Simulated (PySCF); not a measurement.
C12H9N. Atoms are numbered in the order given.

```xyz
22

C      0.0000     3.4318    -0.1987
C      0.0000     3.0473     1.1556
C      0.0000     1.6995     1.5132
C      0.0000     0.7258     0.5055
C      0.0000     1.1333    -0.8598
C      0.0000     2.4841    -1.2227
N      0.0000     0.0000    -1.6560
C      0.0000    -1.1333    -0.8598
C      0.0000    -2.4841    -1.2227
C      0.0000    -3.4318    -0.1987
C      0.0000    -3.0473     1.1556
C      0.0000    -1.6995     1.5132
C      0.0000    -0.7258     0.5055
H      0.0000     4.4940    -0.4551
H      0.0000     3.8153     1.9321
H      0.0000     1.4045     2.5652
H      0.0000     2.7887    -2.2718
H      0.0000     0.0000    -2.6662
H      0.0000    -2.7887    -2.2718
H      0.0000    -4.4940    -0.4551
H      0.0000    -3.8153     1.9321
H      0.0000    -1.4045     2.5652
```
Charge 0, spin multiplicity 1.

Geometry: B3LYP-D3(BJ)/def2-SVP.

Level of theory: r2SCAN/def2-SVP (PySCF).

ESP charges are fitted to the potential on shells at 1.4 to 2.0 van der Waals radii. Atomic charges (e):

| atom | IAO | Löwdin | Mulliken | meta-Löwdin | ESP fit |
|---|---|---|---|---|---|
| C1 | -0.14 | -0.03 | -0.01 | -0.10 | -0.08 |
| C2 | -0.17 | -0.05 | -0.02 | -0.13 | -0.22 |
| C3 | -0.14 | -0.02 | -0.06 | -0.11 | -0.13 |
| C4 | -0.04 | -0.05 | 0.03 | -0.03 | -0.08 |
| C5 | 0.10 | 0.03 | 0.13 | 0.09 | 0.39 |
| C6 | -0.19 | -0.06 | -0.08 | -0.15 | -0.37 |
| N7 | -0.25 | 0.04 | -0.15 | -0.20 | -0.60 |
| C8 | 0.10 | 0.03 | 0.13 | 0.09 | 0.39 |
| C9 | -0.19 | -0.06 | -0.08 | -0.15 | -0.37 |
| C10 | -0.14 | -0.03 | -0.01 | -0.10 | -0.08 |
| C11 | -0.17 | -0.05 | -0.02 | -0.13 | -0.22 |
| C12 | -0.14 | -0.02 | -0.06 | -0.11 | -0.13 |
| C13 | -0.04 | -0.05 | 0.03 | -0.03 | -0.08 |
| H14 | 0.14 | 0.03 | 0.02 | 0.11 | 0.13 |
| H15 | 0.14 | 0.03 | 0.01 | 0.10 | 0.14 |
| H16 | 0.14 | 0.03 | 0.00 | 0.11 | 0.14 |
| H17 | 0.14 | 0.03 | -0.01 | 0.10 | 0.17 |
| H18 | 0.28 | 0.09 | 0.13 | 0.24 | 0.38 |
| H19 | 0.14 | 0.03 | -0.01 | 0.10 | 0.17 |
| H20 | 0.14 | 0.03 | 0.02 | 0.11 | 0.13 |
| H21 | 0.14 | 0.03 | 0.01 | 0.10 | 0.14 |
| H22 | 0.14 | 0.03 | 0.00 | 0.11 | 0.14 |

Computed Mayer and Wiberg (Löwdin basis) orders of the bonds:
| bond | Mayer | Wiberg |
|---|---|---|
| C1–C2 | 1.34 | 1.42 |
| C2–C3 | 1.39 | 1.50 |
| C3–C4 | 1.34 | 1.38 |
| C4–C5 | 1.25 | 1.25 |
| C1–C6 | 1.39 | 1.49 |
| C5–C6 | 1.31 | 1.39 |
| C5–N7 | 1.13 | 1.21 |
| N7–C8 | 1.13 | 1.21 |
| C8–C9 | 1.31 | 1.39 |
| C9–C10 | 1.39 | 1.49 |
| C10–C11 | 1.34 | 1.42 |
| C11–C12 | 1.39 | 1.50 |
| C4–C13 | 1.13 | 1.15 |
| C8–C13 | 1.25 | 1.25 |
| C12–C13 | 1.34 | 1.38 |
| C1–H14 | 0.98 | 0.93 |
| C2–H15 | 0.98 | 0.93 |
| C3–H16 | 0.99 | 0.93 |
| C6–H17 | 1.00 | 0.93 |
| N7–H18 | 0.93 | 0.98 |
| C9–H19 | 1.00 | 0.93 |
| C10–H20 | 0.98 | 0.93 |
| C11–H21 | 0.98 | 0.93 |
| C12–H22 | 0.99 | 0.93 |
